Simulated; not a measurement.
## Cost against result

Saddle point of C₂H₈GaN, singlet (C₂H₈GaN ([CH3][CH2][GaH][NH2]) → GaNH₂ ([NH][GaH]) + C₂H₆ (CC); bonds formed: C2–H5; bonds broken: Ga1–C2, N4–H5), PBE0-D4/def2-TZVP structure:

```
12
angstrom
Ga -1.2393 -0.7599 0.9044
C 0.2563 0.7357 0.1199
C 1.5231 0.0427 -0.3634
N -1.9954 -0.4759 -0.6545
H -0.8562 0.3092 -0.5432
H -0.8767 -1.2867 2.3113
H 0.1133 1.7015 -0.3812
H 0.3432 1.0328 1.1783
H 1.7370 -0.8656 0.2087
H 2.4079 0.6817 -0.2892
H 1.4178 -0.2612 -1.4077
H -2.8311 -0.8540 -1.0837
```

Barriers are electronic and count from the start structure reached by relaxing down the imaginary mode.

Program: an electronic-structure code. Basis: as named in each row. Cores are frozen in the correlated methods. Filled d shells of the heavier atoms are correlated. The def2 sets are not built for correlating such inner shells, so the correlated values are less sure here. B3LYP uses VWN-RPA correlation. Extrapolation: Hartree–Fock as exp(−7.88 √X), correlation as X^−2.97.

Times are rough, for one single point on 8 threads of a shared host (Intel Xeon Platinum 8259CL).

The estimate by CCSD(T) at an estimated basis limit (MP2 extrapolated from triple and quadruple zeta, plus CCSD(T) − MP2 in triple zeta) is 76.34 kcal/mol.

```
      method       basis  time (s)  barrier (kcal/mol)  method less estimate
          HF      STO-3G   under 1              116.81                 40.48
       SPW92    def2-SVP   under 1               62.43                -13.91
      PBE-D4      STO-3G   under 1               66.89                 -9.45
      PBE-D4    def2-SVP   under 1               65.91                -10.42
    B3LYP-D4       6-31G   under 1               80.91                  4.57
     PBE0-D4    def2-SVP         1               73.92                 -2.42
       SPW92  def2-TZVPP         1               63.19                -13.15
      PBE-D4  def2-TZVPP         2               66.72                 -9.61
     BLYP-D4  def2-TZVPP         2               69.13                 -7.21
    B3LYP-D4  def2-TZVPP         2               74.90                 -1.44
     PBE0-D4  def2-TZVPP         2               73.93                 -2.41
    BHLYP-D4  def2-TZVPP         2               83.09                  6.75
CAM-B3LYP-D4  def2-TZVPP         2               78.27                  1.93
     wB97M-V    def2-SVP         3               77.19                  0.86
   r2SCAN-D4  def2-TZVPP         3               71.43                 -4.91
  r2SCAN0-D4  def2-TZVPP         3               76.61                  0.27
    PBE-QIDH  def2-TZVPP         4               77.01                  0.67
  RPA on PBE  def2-TZVPP         5               74.54                 -1.80
      B2PLYP  def2-TZVPP         5               75.04                 -1.30
     wB97X-V  def2-TZVPP         5               79.06                  2.72
     CCSD(T)    def2-SVP         6               78.23                  1.89
     wB97M-V  def2-TZVPP         6               77.27                  0.93
      B97M-V  def2-TZVPP         6               74.38                 -1.96
         MP2  def2-QZVPP        20               73.92                 -2.42
     CCSD(T)  def2-TZVPP        78               76.02                 -0.32
```

All methods are single points on the PBE0-D4 structures.

The T1 diagnostic stays at or below 0.021.

Labels in which every atom is bracketed show which atoms are joined, not bond orders.
